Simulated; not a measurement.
Program: an electronic-structure code.

input.yaml

```yaml
crystal:
  periodic: [false, false, false]
  atoms:
    - { symbol: Ta, position_ang: [0.407004, -0.1737, 0.156096] }
    - { symbol: F, position_ang: [1.576939, -1.661797, 0.091509] }
    - { symbol: F, position_ang: [0.680393, 0.020648, 1.99598] }
    - { symbol: Cl, position_ang: [0.858644, 0.12517, -2.299848] }
    - { symbol: F, position_ang: [-0.541159, 1.464232, 0.077306] }
    - { symbol: Cl, position_ang: [-1.479598, -1.458356, -0.119998] }
    - { symbol: Cl, position_ang: [2.457777, 1.216203, -0.441044] }
magnetization:
  spin_polarized: true
  initial_magnetization: 1
basis:
  gaussian: { orbitals: def2-SVP }
hamiltonian:
  xc: pbe
neb:
  order_check: false
  images: 9
  f_tol: 0.05
  max_iterations: 8
  final_atoms:
    - { symbol: Cl, position_ang: [4.55326725, -0.20784331, -0.18065856] }
    - { symbol: Cl, position_ang: [-1.04801945, -2.09086408, 0.00805196] }
    - { symbol: F, position_ang: [-1.30938924, 1.38913473, 0.15920569] }
    - { symbol: Cl, position_ang: [-0.07645036, 0.35627153, -2.31311291] }
    - { symbol: F, position_ang: [0.13786087, 0.12931517, 1.87038979] }
    - { symbol: F, position_ang: [1.79142783, -0.02280457, -0.07932986] }
    - { symbol: Ta, position_ang: [-0.0886969, -0.02080947, -0.00454512] }
  initial_path: idpp
```

Run as:

```bash
$ dft run input.yaml --threads 4 --pin off --max-ram 5120MiB --backend cpu --events-out ev --progress --plain --runs-dir out
```

What happens when this is run?

The input was rejected before any iteration.

```
Error: 4 input errors — fix all and re-run
  1. invalid value for `neb.final_atoms`: atom 0 is Cl but atom 0 of crystal.atoms is Ta — the final endpoint must list the same atoms in the same order
  2. invalid value for `neb.final_atoms`: atom 1 is Cl but atom 1 of crystal.atoms is F — the final endpoint must list the same atoms in the same order
  3. invalid value for `neb.final_atoms`: atom 5 is F but atom 5 of crystal.atoms is Cl — the final endpoint must list the same atoms in the same order
  4. invalid value for `neb.final_atoms`: atom 6 is Ta but atom 6 of crystal.atoms is Cl — the final endpoint must list the same atoms in the same order
```

Run time: the PBE/def2-SVP path search behind this (7 atoms in its input) lasted 0.03 s of wall time on 4 threads of Arm Neoverse V1. The host was shared, so the time is rough. The program was a development build.
